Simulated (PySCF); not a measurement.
**Frontier orbitals and the lowest excitations**

Species: Zr(C5H4Me)(NH2)3, C6H13N3Zr (singlet state).
Cartesian coordinates in Å at the PBE0-D3(BJ)/def2-SVP level; atoms count from 1:
```
atom  x, y, z in Å
Zr1   -0.1464    0.3940   -0.8940
C2     0.2803   -0.7197    1.3688
C3     0.8059   -2.1183    1.4288
C4     1.0462    0.4713    1.3499
C5     0.1594    1.5803    1.3327
C6    -1.1612    1.0794    1.3496
C7    -1.0889   -0.3343    1.3526
H8     0.1822   -2.8053    0.8391
H9     0.8235   -2.4863    2.4681
H10    1.8325   -2.1783    1.0392
H11    2.1346    0.5252    1.3527
H12    0.4505    2.6306    1.3103
H13   -2.0746    1.6721    1.3312
H14   -1.9387   -1.0175    1.3581
N15    1.7040    0.4827   -1.7763
H16    2.5887    0.0773   -1.4825
H17    1.8894    1.1045   -2.5608
N18   -1.2029    1.9352   -1.7365
H19   -1.8173    1.7863   -2.5345
H20   -1.3482    2.8835   -1.4002
N21   -0.9745   -1.3092   -1.6839
H22   -0.5458   -1.7757   -2.4808
H23   -1.7413   -1.8881   -1.3531
```

The calculation used TDDFT wB97X-D/def2-SVPD, vertical, gas phase, core orbitals frozen in the response, def2 core potentials past Kr in PySCF. Spin–orbit coupling is left out.

Kohn–Sham orbitals with the atoms that hold most of them (Löwdin shares over 4%, at most four atoms; ? is withheld):

```csv
orbital,ε (eV),atoms
HOMO-3,-9.20,"N18 34%, Zr1 15%, N21 13%, C2 5%"
HOMO-2,-8.56,"N15 33%, N18 20%, N21 18%, Zr1 9%"
HOMO-1,-8.46,"N21 26%, C7 17%, C5 12%, C4 10%"
HOMO,?,?
LUMO,1.64,?
LUMO+1,1.77,"Zr1 43%, C5 7%, N18 7%, C2 6%"
LUMO+2,1.78,"Zr1 42%, C6 7%, N15 6%, C5 6%"
```

**Question.** Which atoms hold the HOMO, and with what shares?

**Answer.** C2 (bonded to 3 C and Zr) 16%; N18 (bonded to Zr and 2 H) 16%; C6 (bonded to 2 C, Zr and H) 14%; C5 (bonded to 2 C, Zr and H) 10%. By element: carbon 41% or more, nitrogen 16% or more.

**Question.** Which atoms hold the LUMO, and with what shares?

**Answer.** Zr1 (bonded to 5 C and 3 N) 51%; H22 (bonded to N) 5%; H16 (bonded to N) 4%. By element: zirconium 51%, hydrogen 9% or more.

**Question.** What is the HOMO energy, and the HOMO–LUMO gap?

**Answer.** ε(HOMO) = -8.29 eV; the gap is 9.93 eV (0.3648 hartree).

**Question.** The HOMO–LUMO gap is 9.93 eV. Where does the response calculation put the lowest singlet, and from which orbitals?

**Answer.** S1 is at 5.55 eV (f = 0.0061), 4.38 eV below the gap, made of HOMO→LUMO+1 (38%), HOMO-1→LUMO+2 (21%), HOMO-2→LUMO+3 (14%). Its leading pair isn't HOMO and LUMO; the energies of that pair differ by 10.06 eV. 

Next come S2 at 5.58 eV (f 0.0066), HOMO→LUMO+3 (13%), HOMO-2→LUMO+1 (11%), HOMO→LUMO+1 (11%); S3 at 5.59 eV (f 0.0028), HOMO-2→LUMO+2 (31%), HOMO→LUMO+3 (15%), HOMO-2→LUMO+1 (10%); S4 at 5.65 eV (f 0.031), HOMO→LUMO+2 (37%), HOMO-1→LUMO+1 (18%), HOMO-2→LUMO+1 (10%); S5 at 5.78 eV (f 0.0034), HOMO→LUMO+3 (20%), HOMO-2→LUMO+1 (19%), HOMO-1→LUMO+1 (17%).

The TDDFT wB97X-D/def2-SVPD run behind this (23 atoms in its input) took 7.9 min on one thread of Intel Xeon at 2.5 GHz, with a peak memory of 1.8 GiB. The host was shared with other jobs.
